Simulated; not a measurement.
Compare A (`C[CH2][Al]([OH])[Cl]`) with its isomer B (`[CH3][Al]([OH])[CH2]Cl`).

Computed with an electronic-structure code on PBE0-D4/def2-TZVP structures; ΔE is electronic, products minus reactants. CCSD(T)/CBS adds triple-zeta CCSD(T) − MP2 to the extrapolated MP2 energy (def2 sets, frozen cores). DFT in def2-TZVPP. B3LYP here is the variant with VWN-RPA as its local correlation; programs differ in this. One conformer a species, not always the lowest. Close contacts that the SMILES don't draw, and that count in the energies: Cl···Al 2.60 Å in `[CH3][Al]([OH])[CH2]Cl`.

A:

Z-matrix (Å, degrees):
```
C
C 1 1.528
H 1 1.094 2 111.6
H 1 1.093 2 111.7 3 -120.3
H 1 1.093 2 111.7 3 120.3
Al 2 1.941 1 116.1 3 -179.9
H 2 1.097 1 110.6 3 57.8
H 2 1.097 1 110.6 3 -57.6
Cl 6 2.107 2 121.5 1 0.3
O 6 1.690 2 120.3 1 -179.7
H 10 0.956 6 123.5 2 -180.0
```

B:

Z-matrix (Å, degrees):
```
C
Al 1 1.944
H 1 1.095 2 111.1
H 1 1.094 2 111.8 3 119.5
H 1 1.093 2 111.4 3 -119.9
O 2 1.700 1 123.8 3 -73.7
C 2 1.951 1 122.6 3 104.9
Cl 2 2.599 1 107.9 3 152.4
H 6 0.955 2 123.5 1 -11.4
H 7 1.088 2 119.7 1 -170.6
H 7 1.087 2 122.1 1 -23.8
```

Problem. Which is lower in electronic energy at CCSD(T)/CBS, and by how much? (Estimate.)

Solution. Computed: A, by 43.1 kcal/mol.

Problem. Give E(B) − E(A) in kcal/mol with CCSD/def2-TZVPP, B3LYP, PBE0-D4, MP2/def2-TZVPP, B2PLYP, ωB97M-V, PBE-D4. (An estimate is asked.)

Solution. Computed: CCSD/def2-TZVPP 44.0, B3LYP 42.7, PBE0-D4 42.5, MP2/def2-TZVPP 44.3, B2PLYP 43.3, ωB97M-V 42.4, PBE-D4 40.6. None reverses the order clearly.

Largest T1 diagnostic: 0.011.

In def2-TZVPP, CCSD(T) changes the Hartree–Fock value by −3.9 kcal/mol (the triples alone add −0.9 kcal/mol) and MP2 changes it by −2.7 kcal/mol. From PBE to PBE0 (25 % exact exchange), in def2-TZVPP and without D4, E(B) − E(A) moves by +1.9 kcal/mol.

Wall-clock times of runs on species here (11 atoms): PBE-D4/def2-TZVPP single point (2 runs), 1.8 to 2.4 s each; PBE0-D4/def2-TZVPP single point (2 runs), 2.2 to 3 s each; wB97M-V/def2-TZVPP single point (2 runs), 6.5 to 11 s each; PBE0-D4/def2-TZVP relaxation (2 runs), 28 to 62 s each; CCSD(T)/def2-TZVPP single point (2 runs), 70 s to 2.5 min each; PBE0-D4/def2-TZVP vibrational analysis, 2.5 min. They ran on 4 threads of Arm Neoverse V2 or Intel Xeon Platinum 8488C. The hosts were shared, and the program was a development build.
